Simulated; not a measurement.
A geometry relaxed with PBE0-D3(BJ)/def2-TZVPD, charge -1, multiplicity 1:

```xyz
7

C     -1.1249    -0.1041     0.3930
Al     0.4830     1.1550     0.4890
S      1.9224    -0.3726    -0.5661
H     -2.0267     0.3421     0.8287
H     -0.9218    -1.0421     0.9300
H     -1.3533    -0.3738    -0.6484
H      3.0214     0.3954    -0.5391
```

Q: Write the SMILES and the bond lengths and angles.

A: `[CH3][Al-][SH]`
Bonded distances (Å): C1–Al2 2.045, C1–H4 1.096, C1–H5 1.100, C1–H6 1.100, Al2–S3 2.349, S3–H7 1.341. Angles (°): Al2–C1–H4 112.2, Al2–C1–H5 110.9, Al2–C1–H6 111.0, H4–C1–H5 107.8, H4–C1–H6 107.8, H5–C1–H6 107.0, C1–Al2–S3 93.5, Al2–S3–H7 96.9.
